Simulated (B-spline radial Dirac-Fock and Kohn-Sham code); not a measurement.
## X-ray scattering factor of Rn¹⁸⁺

System: Rn¹⁸⁺, configuration [Xe] 4f14.

Level of theory: Dirac-Fock orbitals of the configuration average with a finite nucleus; a B-spline atomic structure program. f₀ is the Fourier transform of the spherical electron density, S the Waller-Hartree incoherent function, and s = sin θ/λ.

```csv
s (Å⁻¹),f₀,S
0,68.000,0.000
0.05,67.785,0.192
0.1,67.149,0.750
0.15,66.116,1.630
0.2,64.724,2.765
0.25,63.023,4.084
0.3,61.070,5.517
0.35,58.925,7.012
0.4,56.649,8.529
0.45,54.297,10.046
0.5,51.921,11.549
0.6,47.260,14.488
0.7,42.903,17.292
0.8,38.963,19.899
0.9,35.461,22.273
1,32.366,24.423
1.1,29.633,26.393
1.2,27.216,28.230
1.4,23.202,31.630
1.6,20.132,34.752
1.8,17.845,37.645
2,16.157,40.324
2.5,13.372,45.950
3,11.233,50.011
3.5,9.277,52.934
4,7.649,55.168
5,5.642,58.442
6,4.708,60.711
```

f₀ starts at the number of electrons, 68, and has fallen to half at s ≈ 0.95 Å⁻¹. The sum of ⟨r²⟩ over the electrons is 11.70 bohr².

Values without a named source are computed, but for edge energies of neutral atoms, which are taken from tables.
